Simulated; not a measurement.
Species: the bohrium ion Bh3+. Configuration: [Xe] 4f14 5d10 5f14 6s1 6p6 6d4 7d1 (not the ground configuration). All-electron calculation, scalar-relativistic Kohn-Sham, PBE, spin-unpolarised, spherical densities, finite nucleus; Fermi nuclear charge, rms radius 5.97 fm (estimated from 0.836 A^(1/3) + 0.57 fm). Program: a radial shooting solver on a logarithmic mesh with Libxc functionals.

Radial electron density D(r) = 4 pi r^2 rho(r):

```
   r/bohr * D(r) (the largest magnitude, 221, reaches the edge; | marks zero)
0.0007623 |         *
0.0009017 |          *
 0.001058 |             *
 0.001242 |               *
 0.001469 |                  *
 0.001724 |                     *
 0.002039 |                        *
 0.002393 |                           *
 0.002808 |                               *
 0.003322 |                                  *
 0.003898 |                                     *
 0.004611 |                                       *
 0.005412 |                                        *
 0.006351 |                                        *
 0.007512 |                                       *
 0.008816 |                                     *
  0.01043 |                                   *
  0.01224 |                                  *
  0.01436 |                                  *
  0.01699 |                                    *
  0.01994 |                                        *
  0.02358 |                                              *
  0.02768 |                                                   *
  0.03248 |                                                      *
  0.03842 |                                                     *
  0.04509 |                                                *
  0.05333 |                                            *
  0.06259 |                                           *
  0.07345 |                                               *
  0.08688 |                                                    *
    0.102 |                                                     *
   0.1196 |                                                *
   0.1415 |                                       *
   0.1661 |                                   *
   0.1965 |                                      *
   0.2306 |                                         *
   0.2706 |                                    *
   0.3201 |                          *
   0.3756 |                 *
   0.4443 |               *
   0.5214 |                *
   0.6119 |               *
   0.7238 |           *
   0.8494 |        *
    1.005 |     *
    1.179 |    *
    1.384 |  *
    1.637 | *
    1.921 |*
    2.272 |*
    2.667 *
    3.129 *
    3.702 *
    4.344 *
    5.139 *
     6.03 *
    7.077 *
    8.371 *
    9.824 *
```

D(r) has 5 maxima, at r = 0.00600, 0.0335, 0.0964, 0.229, 0.530 bohr, and minima at 0.0134, 0.0597, 0.166, 0.444 bohr, inside which lie 1.79, 10.62, 30.32, 62.81 electrons.

Time and hardware: the calculation behind this took 0.22 s (wall time) on one thread (processor not recorded).
